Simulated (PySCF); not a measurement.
Species: (H2Ga-mu-SeMe)2, C2H10Ga2Se2.
Geometry (PBE0-D3(BJ)/def2-SVP, Å), atoms numbered from 1 in this order:
```xyz
16
C2H10Ga2Se2 angstrom
Ga    -0.3563   -1.1215    1.1700
H      0.0191   -0.7155    2.6375
H     -1.0190   -2.4504    0.6665
Se    -1.6889    0.8234    0.2918
C     -1.2648    2.1407    1.6806
Ga     0.3339    1.1145   -1.1687
H      0.9964    2.4507   -0.6844
H     -0.0484    0.6917   -2.6297
Se     1.6750   -0.8181   -0.2761
C      1.2749   -2.1418   -1.6655
H     -2.1993    2.6472    1.9517
H     -0.8462    1.6288    2.5561
H     -0.5431    2.8671    1.2869
H      0.8567   -1.6362   -2.5448
H      2.2167   -2.6386   -1.9296
H      0.5589   -2.8759   -1.2756
```

Computed, not measured: PBE0-D3(BJ)/def2-SVP geometry optimisation, gas phase in PySCF.

Which atoms are bound to Ga1, and at what distances?

4 atoms: H3 1.568 Å, H2 1.568 Å, Se9 2.512 Å, Se4 2.516 Å. The nearest atom not counted as bound is H12, at 3.12 Å.

List the angles at Ga1.

| angle | degrees | distance of the outer atoms (Å) |
| --- | --- | --- |
| H2–Ga1–H3 | 128.4 | 2.82 |
| H3–Ga1–Se4 | 108.6 | 3.36 |
| H2–Ga1–Se9 | 108.3 | 3.35 |
| H3–Ga1–Se9 | 105.0 | 3.29 |
| H2–Ga1–Se4 | 104.7 | 3.28 |
| Se4–Ga1–Se9 | 97.7 | 3.79 |

Describe the arrangement about Ga1 in numbers.

Angles from 97.7° to 128.4°; τ4 = (360° − α − β)/141° = 0.87 with α and β the two widest (0 for a square, 1 for a tetrahedron).

What are the other bond lengths?

Se4–C5, Se9–C10 1.960 Å; C5–H11 and 5 like bonds 1.097 Å.

Give some angles away from the centre.

Ga1–Se4–C5 99.1°, Ga1–Se4–Ga6 82.3°.

What are the rotational constants (commonest isotopes, rigid rotor)?

A = 1011, B = 584.0, C = 431.7 MHz: an asymmetric top.

Point group: near C2h, missed by 0.11 Å at most; the miss may be what the optimiser left on a soft mode (Ci holds within 0.08 Å). Charge 0, singlet. No frequency check.

One conformer stands for the species.

Time and hardware: the PBE0-D3(BJ)/def2-SVP geometry optimisation behind this (16 atoms in its input) took 11 min on one thread of Intel Xeon at 2.7 GHz, with a peak memory of 1.4 GiB. The host was shared with other jobs, which can slow a run.
